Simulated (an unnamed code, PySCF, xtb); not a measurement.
Reaction (SMILES): N[Si](N)(N)O + 4 [H][H] (H2) → 3 N (NH3) + O (H2O) + [SiH4] (SiH4)
Each molecule is optimised on its own at B3LYP-D3(BJ)/def2-TZVP (unnamed code), one conformer each, not searched for the lowest.

Wanted: energy of full hydrogenation (enthalpy at 298 K, with B3LYP-D3(BJ) rigid-rotor harmonic-oscillator terms from PySCF), in kJ/mol. Correlated levels leave the core frozen unless marked. Spin-orbit coupling is left out. Non-relativistic. CBS(X,Y): correlation extrapolated as X^-3; Hartree-Fock from the larger set.

| level | program | energy of full hydrogenation (kJ/mol) | minus last row |
|---|---|---|---|
| GFN1-xTB | xtb | 20.9 | -250.8 |
| HF/cc-pV(D+d)Z | unnamed code | 164.3 | -107.4 |
| HF/cc-pV(Q+d)Z | unnamed code | 222.9 | -48.8 |
| r2SCAN/def2-TZVPD | unnamed code | 269.1 | -2.6 |
| SCS-MP2/STO-3G | unnamed code | 186.4 | -85.3 |
| CCSD/6-31G* | unnamed code | 291.6 | 19.9 |
| CCSD(T)/CBS(cc-pV(T+d)Z,cc-pV(Q+d)Z) | unnamed code | 271.7 | 0.0 |
